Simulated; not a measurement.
Initial-state core-level shifts of the dubnium ion Db+ when its valence configuration changes from [Rn] 5f14 6d2 7s2. All-electron calculation, scalar-relativistic Kohn-Sham, r2SCAN, spin-polarised, spherical densities, finite nucleus; open shells are filled with parallel spins first (spin-orbit coupling, left out, can overturn this in heavy ions); meta-GGA in the generalised Kohn-Sham scheme; Fermi nuclear charge, rms radius 5.96 fm (estimated from 0.836 A^(1/3) + 0.57 fm). Program: a radial shooting solver on a logarithmic mesh with Libxc functionals. Shifts are changes of the shell-averaged eigenvalues in eV (positive: less bound); the change of the density at the nucleus, which sets a Mossbauer isomer shift, is in e/bohr^3, on a base of 2.136e+07.

[
 {"valence": "5f14 6d3 7s1", "2p": "+1.874", "3p": "+1.855", "4p": "+1.851", "6p": "+1.670", "density at nucleus": "-712"},
 {"valence": "5f14 6d2 7s1 7p1", "2p": "-1.734", "3p": "-1.733", "4p": "-1.735", "6p": "-1.718", "density at nucleus": "-677"},
 {"valence": "5f13.5 6d2 7s2 7p0.5", "2p": "-5.526", "3p": "-5.753", "4p": "-5.692", "6p": "-3.291", "density at nucleus": "+294"},
 {"valence": "5f13 6d3 7s2", "2p": "-7.204", "3p": "-7.696", "4p": "-7.573", "6p": "-2.955", "density at nucleus": "+439"},
 {"valence": "5f13 6d2 7s2 7p1", "2p": "-11.140", "3p": "-11.604", "4p": "-11.471", "6p": "-6.546", "density at nucleus": "+601"},
 {"valence": "5f13.5 6d1.5 7s2 7p1", "2p": "-7.441", "3p": "-7.652", "4p": "-7.587", "6p": "-5.029", "density at nucleus": "+370"},
 {"valence": "5f13 6d1 7s2 7p2", "2p": "-15.013", "3p": "-15.440", "4p": "-15.294", "6p": "-9.968", "density at nucleus": "+774"},
 {"valence": "5f13 6d2 7s1 7p2", "2p": "-12.671", "3p": "-13.136", "4p": "-13.006", "6p": "-8.053", "density at nucleus": "-200"},
 {"valence": "5f13 6d2.5 7s2 7p0.5", "2p": "-9.183", "3p": "-9.663", "4p": "-9.535", "6p": "-4.775", "density at nucleus": "+520"}
]

Time and hardware: 10 timed runs behind this took 0.27 to 0.31 s of wall time each (median 0.3 s), on one thread (processor not recorded).
